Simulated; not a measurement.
Gas-phase electronic energies from the program, PBE0-D4/def2-TZVP geometries. CBS: MP2 limit from def2 TZ/QZ plus the TZ coupled-cluster correction, frozen cores. This one scheme is used for every species. DFT in def2-TZVPP. B3LYP here is the variant with VWN-RPA as its local correlation; programs differ in this. One conformer a species, not always the lowest.

Consider the ligand exchange at the Al–C bond: `CO[CH2][AlH][CH3]` + `BO` → `B[O][AlH][CH3]` + `COC`.

CCSD(T)/CBS gives -167.8 kJ/mol.

(1) Another level gave -175.6 kJ/mol. Which?
A. B97M-V/def2-TZVPP
B. LDA (SPW92)/def2-TZVPP
C. ωB97X-V/def2-TZVPP
D. B3LYP/def2-TZVPP

Largest T1 diagnostic among the species: 0.014.

## Answers

(1) D. B3LYP -175.6, LDA (SPW92) -152.0, B97M-V -171.0, ωB97X-V -166.2 kJ/mol.

From BLYP to BHLYP (50 % exact exchange), in def2-TZVPP and without D4, ΔE moves by −11.6 kJ/mol. In def2-TZVPP, CCSD(T) changes the Hartree–Fock value by +27.4 kJ/mol (the triples alone add +4.2 kJ/mol) and MP2 changes it by +24.0 kJ/mol.

CCSD(T)/CBS has its own doubt, a few kJ/mol and more with outer-core shells, so smaller differences from it don't rank the levels.

Wall-clock times of runs on species here (5 to 14 atoms): PBE0-D4/def2-TZVPP single point (4 runs), 0.65 to 3.7 s each; PBE0-D4/def2-TZVP vibrational analysis (4 runs), 13 s to 3.9 min each. They ran on 2 to 4 threads of Arm Neoverse V1 (where recorded). Some hosts were shared, so the times are rough. The program was a development build.
